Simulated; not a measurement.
All-electron atom: neutral livermorium in [Rn] 5f14 6d10 7s2 7p3.5 7d0.5 (fractional occupations, a model configuration).

Method: scalar-relativistic Kohn-Sham, AM05, spin-polarised, spherical densities, finite nucleus; open shells are filled with parallel spins first (spin-orbit coupling, left out, can overturn this in heavy ions); Fermi nuclear charge, rms radius 6.12 fm (estimated from 0.836 A^(1/3) + 0.57 fm); computed with a radial shooting solver on a logarithmic mesh with Libxc functionals.

Energy parts (eV):
total: -1404717.68
kinetic: 1922573.88
electron-nucleus: -3800429.46
Hartree: 492422.39
exchange-correlation: -19284.50

Orbitals (lengths in bohr, moments of r in powers of bohr):
| orbital | occ. | eigenvalue (eV) | <1/r> |
|---|---|---|---|
| 1s up | 1 | -211854.2 | 206.2 |
| 1s down | 1 | -211854.2 | 206.2 |
| 2s up | 1 | -43936.42 | 48.62 |
| 2s down | 1 | -43936.41 | 48.62 |
| 2p up | 3 | -32110.32 | 32.96 |
| 2p down | 3 | -32110.30 | 32.96 |
| 3s up | 1 | -11889.16 | 17.12 |
| 3s down | 1 | -11889.15 | 17.12 |
| 3p up | 3 | -8751.073 | 12.92 |
| 3p down | 3 | -8751.058 | 12.92 |
| 3d up | 5 | -6987.759 | 11.53 |
| 3d down | 5 | -6987.746 | 11.53 |
| 4s up | 1 | -3467.146 | 7.453 |
| 4s down | 1 | -3467.128 | 7.453 |
| 4p up | 3 | -2453.478 | 5.900 |
| 4p down | 3 | -2453.459 | 5.900 |
| 4d up | 5 | -1784.192 | 5.254 |
| 4d down | 5 | -1784.172 | 5.254 |
| 4f up | 7 | -1181.509 | 4.881 |
| 4f down | 7 | -1181.490 | 4.881 |
| 5s up | 1 | -941.0140 | 3.550 |
| 5s down | 1 | -940.9809 | 3.550 |
| 5p up | 3 | -599.4917 | 2.846 |
| 5p down | 3 | -599.4583 | 2.846 |
| 5d up | 5 | -351.9950 | 2.436 |
| 5d down | 5 | -351.9530 | 2.436 |
| 5f up | 7 | -128.1656 | 2.020 |
| 5f down | 7 | -128.1110 | 2.020 |
| 6s up | 1 | -193.6180 | 1.650 |
| 6s down | 1 | -193.5348 | 1.650 |
| 6p up | 3 | -96.8553 | 1.265 |
| 6p down | 3 | -96.7828 | 1.265 |
| 6d up | 5 | -28.8849 | 0.9207 |
| 6d down | 5 | -28.5869 | 0.9277 |
| 7s up | 1 | -24.2152 | 0.6586 |
| 7s down | 1 | -23.2258 | 0.6699 |
| 7p up | 3 | -7.7344 | 0.4300 |
| 7p down | 0.5 | -6.1599 | 0.4262 |
| 7d up | 0.5 | -0.4510 | 0.1102 |

The highest occupied level is 7d up at -0.451 eV. The spin density at the nucleus is -183.4 e/bohr^3 (1s -5.5, 2s 2.2, 3s 1.1, 4s 0.1, 5s 0.6, 6s 2.2, 7s -184.1). The electron density at the nucleus is 5.896e+07 e/bohr^3 (large components only). The density falls to 0.001 e/bohr^3 at r = 4.74 bohr. Spin moment in Bohr magnetons: 3. Summed over all electrons, <r^2> = 169.2 bohr^2, which gives a Langevin (diamagnetic) susceptibility term of -134 x 10^-6 cm^3/mol.

Cost: the run behind this took 0.43 s of wall time on one thread (processor not recorded).
